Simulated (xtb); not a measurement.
xtb was given this input:
```
$ xtb mol.xyz --gfn 2 --uhf 1 --opt vtight --json

# file mol.xyz
3

P      0.03769267     0.03500146     0.63272273
H      0.01331003     1.02148890    -0.29404346
H      0.01196222    -1.05202310    -0.34554363
```

Task: What does this run give for the total energy at the end of the optimisation, dipole moment?

Result: 
The total energy at the end of the optimisation comes out as -3.475029 Ha. The dipole moment is 1.31 D.
